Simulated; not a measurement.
Task: Mc0.5+, 114.5 electrons, occupied as [Xe] 4f(5/2: 6, 7/2: 7.5) 5d10 5f14 6s2 6p6 6d10 7s2 7p3 (fractional occupations, a model configuration). Method: Dirac Kohn-Sham, PBEsol, spin-unpolarised, spherical densities, finite nucleus; open shells fill j = l - 1/2 first; Fermi nuclear charge, rms radius 6.1 fm (estimated from 0.836 A^(1/3) + 0.57 fm); computed with a radial shooting solver on a logarithmic mesh with Libxc functionals. Some entries of the table are withheld. Estimate them.

| orbital | occ. | eigenvalue (hartree) | <r^2> (bohr^2) |
|---|---|---|---|
| 1s1/2 | 2 | -7565.058 | (1) |
| 2s1/2 | 2 | -1558.675 | 0.001806 |
| 2p1/2 | 2 | (2) | (3) |
| 2p3/2 | 4 | (4) | (5) |
| 3s1/2 | 2 | -421.1793 | 0.01203 |
| 3p1/2 | 2 | -403.1681 | 0.01041 |
| 3p3/2 | 4 | -290.3189 | 0.01638 |
| 3d3/2 | 4 | -261.0107 | 0.01195 |
| 3d5/2 | 6 | -242.4252 | 0.01344 |
| 4s1/2 | 2 | -122.6324 | (6) |
| 4p1/2 | 2 | -113.5632 | 0.05201 |
| 4p3/2 | 4 | -81.02590 | 0.07573 |
| 4d3/2 | 4 | -66.70297 | 0.07143 |
| 4d5/2 | 6 | -61.60293 | 0.07804 |
| 4f5/2 | 6 | -42.87790 | 0.06600 |
| 4f7/2 | 7.5 | -41.36045 | 0.06885 |
| 5s1/2 | 2 | -33.05968 | 0.2060 |
| 5p1/2 | 2 | (7) | 0.2118 |
| 5p3/2 | 4 | (8) | 0.3039 |
| 5d3/2 | 4 | -13.19977 | 0.3376 |
| 5d5/2 | 6 | -11.86650 | 0.3688 |
| 6s1/2 | 2 | -6.66203 | 0.8226 |
| 6p1/2 | 2 | -5.08328 | 0.9205 |
| 5f5/2 | 6 | -4.55701 | 0.4776 |
| 5f7/2 | 8 | -4.25724 | 0.4999 |
| 6p3/2 | 4 | -2.92316 | 1.417 |
| 6d3/2 | 4 | -1.05844 | 2.216 |
| 6d5/2 | 6 | -0.86826 | 2.547 |
| 7s1/2 | 2 | -0.79442 | 4.647 |
| 7p1/2 | 2 | (9) | 6.697 |
| 7p3/2 | 1 | (10) | 13.01 |

Result: 
(1) 1s1/2 <r^2> (bohr^2): 0.0001280
(2) 2p1/2 eigenvalue (hartree): -1524.162
(3) 2p1/2 <r^2> (bohr^2): 0.001141
(4) 2p3/2 eigenvalue (hartree): -1059.617
(5) 2p3/2 <r^2> (bohr^2): 0.002288
(6) 4s1/2 <r^2> (bohr^2): 0.05401
(7) 5p1/2 eigenvalue (hartree): -28.89714
(8) 5p3/2 eigenvalue (hartree): -19.32741
(9) 7p1/2 eigenvalue (hartree): -0.43203
(10) 7p3/2 eigenvalue (hartree): -0.21965

Cost: the calculation behind this needed 0.22 s (wall time) on one thread (processor not recorded).
